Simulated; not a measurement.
Correlation energies from several functionals, in hartree. Species: H 1s1; Ca [Ar] 4s2; S6+ [Ne]; No+ [Rn] 5f14 7s1. Calculated with a radial shooting solver on a logarithmic mesh with Libxc functionals: non-relativistic Kohn-Sham, PBE, spin-polarised, spherical densities, point nucleus. Every spin shell is full or empty, so the densities are truly spherical. Functionals are evaluated on that one density, not self-consistently.

functional,H,Ca,S6+,No+
PW92,-0.021956,-1.5764,-0.92560,-10.936
VWN5,-0.021915,-1.5834,-0.93031,-10.978
PZ,-0.022096,-1.5739,-0.92351,-10.949
Wigner,0,-1.0191,-0.54009,-5.4703
Chachiyo,-0.021983,-1.5489,-0.91146,-10.826
PBE,-0.0057073,-0.77391,-0.40078,-6.5924
LYP,0,-0.83229,-0.44104,-5.6243
P86,-0.0023858,-0.88923,-0.46795,-7.3738
TPSS,0,-0.77939,-0.40425,-6.5871
revTPSS,0,-0.79925,-0.41249,-6.6330
SCAN,0,-0.77301,-0.38858,-6.6614
r2SCAN,0,-0.78040,-0.39257,-6.6668
B95,0,-0.91181,-0.49809,-8.2478
Tao-Mo,0,-0.71722,-0.36471,-6.4748

Cost: 4 timed runs behind this needed 0.04 to 0.25 s of wall time each, on one thread (processor not recorded).
